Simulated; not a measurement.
Results of a calculation; reference values are marked as such.
All-electron atom: Te3+ in [Kr] 4d10 5s2 5p1. Code: a radial shooting solver on a logarithmic mesh with Libxc functionals. Model: Dirac Kohn-Sham, exchange-only LDA, spin-unpolarised, spherical densities, point nucleus; open shells fill j = l - 1/2 first.

Radial electron density D(r) = 4 pi r^2 rho(r):

```
   r/bohr * D(r) (the largest magnitude, 86.1, reaches the edge; | marks zero)
 0.003612 |         *
 0.004205 |           *
 0.004856 |              *
 0.005608 |                 *
 0.006529 |                    *
  0.00754 |                        *
 0.008708 |                            *
  0.01014 |                                *
  0.01171 |                                    *
  0.01363 |                                       *
  0.01574 |                                         *
  0.01818 |                                          *
  0.02116 |                                          *
  0.02444 |                                         *
  0.02823 |                                        *
  0.03286 |                                      *
  0.03795 |                                     *
  0.04383 |                                      *
  0.05102 |                                         *
  0.05892 |                                             *
   0.0686 |                                                  *
  0.07922 |                                                      *
  0.09149 |                                                      *
   0.1065 |                                                   *
    0.123 |                                             *
   0.1421 |                                        *
   0.1654 |                                      *
    0.191 |                                        *
   0.2223 |                                            *
   0.2568 |                                             *
   0.2966 |                                         *
   0.3452 |                                *
   0.3987 |                      *
   0.4605 |                *
   0.5361 |              *
   0.6191 |               *
    0.715 |                *
   0.8323 |               *
   0.9613 |            *
    1.119 |        *
    1.292 |     *
    1.493 |   *
    1.738 | *
    2.007 | *
    2.318 |*
    2.698 |*
    3.116 *
    3.598 *
    4.189 *
    4.838 *
    5.632 *
    6.505 *
```

D(r) has 4 maxima, at r = 0.0195, 0.0858, 0.249, 0.721 bohr, and minima at 0.0383, 0.164, 0.532 bohr, inside which lie 2.03, 11.21, 29.04 electrons.

Run time: the calculation behind this took 0.21 s (wall time) on one thread of Arm Neoverse N1. The host was shared with other jobs.
